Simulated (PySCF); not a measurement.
**Ce(Cp)(NCS)2 at several levels of theory**

Computed with PySCF 2.14.0 (density fitting, no spin-orbit coupling) at the geometry relaxed with PBE0:

```xyz
17
Ce(Cp)(NCS)2 (singlet in the valence; each metal's 4f electrons, 1 of them, lie in its core potential, out of spins and levels)
Ce    0.0000   -0.0154    0.2085
C     0.0000    1.2006    2.6957
C    -1.1497    0.3684    2.7185
C    -0.7118   -0.9741    2.7184
C     0.7118   -0.9741    2.7184
C     1.1497    0.3684    2.7185
H     0.0000    2.2921    2.7333
H    -2.1872    0.7045    2.7404
H    -1.3542   -1.8557    2.7617
H     1.3542   -1.8557    2.7617
H     2.1872    0.7045    2.7404
N     2.0122   -0.0006   -0.9705
C     3.0828    0.0055   -1.5179
S     4.4935    0.0133   -2.2393
N    -2.0122   -0.0006   -0.9705
C    -3.0828    0.0055   -1.5179
S    -4.4935    0.0133   -2.2393
```

| level | basis | state | HOMO (eV) | gap (eV) | charge on Ce1 (e) | population of f-type functions on Ce1 (polarisation alone where 4f lies in the core) | dipole about the centre of mass (D) | largest force component (eV/Å) |
| --- | --- | --- | --- | --- | --- | --- | --- | --- |
| PBE0 | Ce lcecp-1-SVP with ECP47, C def2-SVP, H def2-SVP, N def2-SVP, S def2-SVP | singlet | -6.80 | 4.36 | 1.31 | 0.06 | 4.35 | 0.02 |

In the lcecp rows the 4f levels are missing from HOMO and gap, and the state counts the valence alone.

Charges are Mulliken's, which hang on the basis. The relaxation used the grid (50, 194), these runs (75, 302) or, all-electron (x2c bases, spin-free X2C Hamiltonian), (99, 590).

A further run in the first row's basis gives HOMO (eV) -5.69, gap (eV) 2.60, charge on Ce1 (e) 1.10, population of f-type functions on Ce1 (polarisation alone where 4f lies in the core) 0.06, dipole about the centre of mass (D) 3.93, largest force component (eV/Å) 1.24. Which level was it?
A. TPSSh
B. PBE

B. The others give HOMO -6.21 eV (TPSSh).

In the first row's basis the gap widens with exact exchange: 2.6 eV for PBE (none); 3.5 to 4.4 eV for TPSSh, PBE0 (a fixed share).

No frequency check is given that shows the relaxed geometry to be a minimum. An lcecp potential fixes the number of 4f electrons, so in runs with it no electron can move into or out of that shell.

Timing: 3 timed runs behind this (inputs of 17 atoms) needed 47 to 87 s of wall time each, on 4 threads of Intel Xeon at 2.5 GHz (Skylake/Cascade Lake). The hosts were shared with other jobs.
